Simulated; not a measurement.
The lawrencium ion Lr2+, 101 electrons, occupied as [Rn] 5f14 7s1 (the NIST ground configuration). Calculated with a radial shooting solver on a logarithmic mesh with Libxc functionals: Dirac Kohn-Sham, PBE, spin-unpolarised, spherical densities, finite nucleus; Fermi nuclear charge, rms radius 5.95 fm (estimated from 0.836 A^(1/3) + 0.57 fm).

Normalised radial functions P(r) = r R(r) (large component), r in bohr:

```
   r/bohr * 6s1/2, o 5f5/2 (the largest magnitude, 1.12, reaches the edge; | marks zero, & curves that meet)
 0.001986                             o  *
 0.002735                             o   *
 0.003736                             o   *
 0.005104                             o   *
 0.006973                             o  *
 0.009526                             o *
  0.01312                             &
  0.01792                          *  o
  0.02448                        *    o
  0.03345                        *    o
  0.04569                           * |o
  0.06293                             |  &
  0.08597                             |     o *
   0.1174                             |   *     o
   0.1604                       *     |             o
    0.221                   *         |             o
   0.3019                             |*    o
   0.4124                     o       |             *
   0.5634       o                     |      *
   0.7697  o           *              |
     1.06  *    o                     |
    1.448         *     o             |
    1.978                     *o      |
    2.703                          o* |
    3.692                            o*
    5.085                             &
    6.946                             &
     9.49                             &
```

6s1/2: eigenvalue -86.585 eV, 5 radial nodes at r = 0.0124, 0.0525, 0.136, 0.296, 0.627 bohr, <r> = 1.18 bohr, 90 % of the charge inside 1.67 bohr. 5f5/2: eigenvalue -29.405 eV, 1 radial node at r = 0.347 bohr, <r> = 0.972 bohr, 90 % of the charge inside 1.54 bohr.

Timing: the calculation behind this needed 0.19 s (wall time) on one thread (processor not recorded).
